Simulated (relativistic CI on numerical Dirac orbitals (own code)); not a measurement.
No CII: sensitivity of the levels to the model

Base calculation: Dirac-Coulomb-Breit CI, orbitals from a KLI potential per configuration, model QED.

CI space: 1s, 2s, 2p, 3s, 3p, 3d, 4s, 4p, 4d, 4f, 5s, 5p, 5d, 5f, 5g, 6s, 6p, 6d. Levels of other configurations are missing.

Variants: (1) QED terms removed; (2) non-relativistic limit. Shifts of the energy above 1s 2S_1/2, in eV, for the lowest level and the first level of each name with at least 55 % of one term (blank where a level changes its place among those of its configuration and J or its character, or is not in the variant):

```csv
Level,Base,Δ(1),Δ(2)
1s 2S_1/2,0,0,0
2p 2P°_1/2,124485,+361,-18343
2s 2S_1/2,124640,+305,-18496
2p 2P°_3/2,132118,+365,-25977
3p 2P°_1/2,150020,+378,-24219
3s 2S_1/2,150066,+361,-24264
3d 2D_3/2,152293,+383,-26492
3p 2P°_3/2,152298,+378,-26497
3d 2D_5/2,152830,+382,-27029
4p 2P°_1/2,158604,+381,-25921
4s 2S_1/2,158622,+374,-25940
4d 2D_3/2,159546,+383,-26864
4p 2P°_3/2,159548,+381,-26866
4f 2F°_5/2,159775,+383,-27092
4d 2D_5/2,159775,+383,-27093
4f 2F°_7/2,159882,+383,-27199
5p 2P°_1/2,162434,+382,-26566
5s 2S_1/2,162443,+379,-26576
5d 2D_3/2,162908,+383,-27041
5p 2P°_3/2,162909,+382,-27042
5f 2F°_5/2,163025,+383,-27158
5d 2D_5/2,163026,+383,-27159
```

Run times: 3 timed runs behind this needed 0.21 to 1.5 s of wall time each, on one thread (processor not recorded).
